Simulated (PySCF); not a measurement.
# Ts¹⁰⁷⁺ (tennessine, charge +107): Hartree-Fock from Schrödinger to Dirac-Coulomb-Breit

Occupied: 1s1/2, 2s1/2, 2p1/2, 2p3/2. Hartree-Fock calculated with PySCF 2.14 in an even-tempered Gaussian basis (17 s from 43 bohr⁻², ratio 2.3; 16 p from 51 bohr⁻², ratio 2.3), Gaussian nucleus throughout. NR is non-relativistic, sf-X2C the spin-free one-electron X2C Hamiltonian, X2C adds the bare one-electron spin-orbit term, X2C-SNSO screens it by Boettger's factors, DC is four-component Dirac-Coulomb, and the Gaunt and Breit terms are added at first order (total energies over the DC spinors, levels after relaxing the spinors in that mean field). QED terms are absent. Levels marked empty are virtual spinors of this ion.

```tsv
Hamiltonian	E (hartree)
NR	-26363.6540
sf-X2C	-32687.4730
X2C	-33109.7282
X2C-SNSO	-33090.6548
DC	-33137.0624
DC+Gaunt	-33064.9245
DC+Breit	-33070.3079
```

```
   level (eV)         NR     sf-X2C        X2C   X2C-SNSO         DC   DC+Gaunt   DC+Breit
        1s1/2  -178649.0  -230820.0  -230471.0  -230486.9  -231045.4  -229856.0  -229922.3
        2s1/2   -42089.8   -58172.5   -58080.6   -58084.6   -58203.6   -58039.3   -58054.6
        2p1/2   -41473.1   -45899.6   -57566.4   -57221.9   -57397.5   -57116.9   -57134.5
        2p3/2   -41473.1   -45899.6   -42865.5   -42911.1   -42962.5   -42832.7   -42852.4
3s1/2 (empty)   -18008.2   -23093.8   -23076.2   -23077.0   -23105.7   -23061.0   -23067.0
3p1/2 (empty)   -17793.1   -19647.3   -22854.3   -22764.2   -22811.2   -22739.9   -22747.0
3p3/2 (empty)   -17793.1   -19647.3   -18761.2   -18774.7   -18786.4   -18752.1   -18759.1
```

Task: How large are the two-electron picture-change error of X2C and the Breit correction in the total energy?

Result: X2C-1e lies 27.3341 hartree above Dirac-Coulomb; Gaunt adds 72.1379 and the full Breit term 66.7545 hartree.

```csv
interval (eV),X2C,X2C-SNSO,DC,DC+Gaunt,DC+Breit
2p3/2 − 2p1/2,14700,14310,14430,14280,14280
3p3/2 − 3p1/2,4093,3990,4025,3988,3988
```

Weight of the small component: 1s1/2 0.231, 2s1/2 0.0587, 2p1/2 0.0596, 2p3/2 0.0439, 3s1/2 0.0230, 3p1/2 0.0231, 3p3/2 0.0188.

The whole ladder took 100 s of wall time on 1 thread of Neoverse-V2 (shared host), launched as `OMP_NUM_THREADS=1 python relrun3.py TASK.json OUT` (a driver that calls PySCF for each Hamiltonian).
